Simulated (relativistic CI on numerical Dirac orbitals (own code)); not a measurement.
**Charge states of uranium**

Computed by Dirac-Coulomb-Breit CI, orbitals from a KLI potential per configuration, model QED, valence Slater integrals scaled by 0.9 (own radial code, finite nucleus).

Each species is treated in one configuration, given outside its closed core. Radial values are for the open shell of highest l, unscaled and averaged over j; ζ includes the Breit term. Labels give the leading LS character, summed over repeated terms.

```tsv
Ion	Configuration	Its lowest level	LS weight (%)	⟨r⟩ (bohr)	⟨r²⟩ (bohr²)	F² (cm⁻¹)	F⁴ (cm⁻¹)	ζ (cm⁻¹)
U24+	4f¹⁴	¹S0	100					
U25+	4d¹⁰4f¹⁴5s²5p⁵	²P°3/2	100	0.6847	0.5241			354700
U26+	4d¹⁰4f¹⁴5s²5p⁴	³P2	69	0.6797	0.5166	155000		361300
U27+	4d¹⁰4f¹⁴5s²5p³	J = 3/2 (mixed)	47	0.6748	0.5092	156000		368000
U28+	4d¹⁰4f¹⁴5s²5p²	³P0	70	0.67	0.5019	157000		374800
U29+	4d¹⁰4f¹⁴5s²5p	²P°1/2	100	0.6652	0.4948			381500
U30+	4d¹⁰4f¹⁴5s²	¹S0	100					
U31+	4d¹⁰4f¹⁴5s	²S1/2	100	0.6087	0.413			
U32+	4d¹⁰4f¹⁴	¹S0	100					
U33+	4d¹⁰4f¹³	²F°7/2	100	0.3347	0.129			26330
U34+	4d¹⁰4f¹²	³H6	95	0.3311	0.1261	315100	205000	26990
U35+	4d¹⁰4f¹¹	⁴I°15/2	83	0.3276	0.1233	319200	207800	27660
U36+	4d¹⁰4f¹⁰	?	?	?	?	?	?	?
U37+	4d¹⁰4f⁹	J = 15/2 (mixed)	42	0.321	0.118	327200	213400	29040
U38+	4d¹⁰4f⁸	J = 6 (mixed)	34	0.3178	0.1155	331200	216200	29740
U39+	4d¹⁰4f⁷	J = 7/2 (mixed)	26	0.3147	0.1131	335100	219000	30460
U40+	4d¹⁰4f⁶	J = 0 (mixed)	41	0.3116	0.1108	339000	221700	31200
U41+	4d¹⁰4f⁵	J = 5/2 (mixed)	36	0.3087	0.1085	342900	224400	31940
U42+	4d¹⁰4f⁴	J = 4 (mixed)	47	0.3058	0.1064	346800	227200	32700
U43+	4d¹⁰4f³	⁴I°9/2	63	0.3029	0.1043	350700	229900	33470
U44+	4d¹⁰4f²	³H4	81	0.3002	0.1023	354500	232500	34250
U45+	4d¹⁰4f	²F°5/2	100	0.2975	0.1004			35050
U46+	4d¹⁰	¹S0	100					
U47+	4d⁹	²D5/2	100	0.3168	0.1149			175800
```

Q: Fill in the row of U36+.

A: Its lowest level ⁵I8; LS weight (%) 60; ⟨r⟩ (bohr) 0.3243; ⟨r²⟩ (bohr²) 0.1206; F² (cm⁻¹) 323200; F⁴ (cm⁻¹) 210600; ζ (cm⁻¹) 28340.

Cost: 24 timed runs behind this needed 0.09 to 0.21 s of wall time each (median 0.13 s), on one thread (processor not recorded).
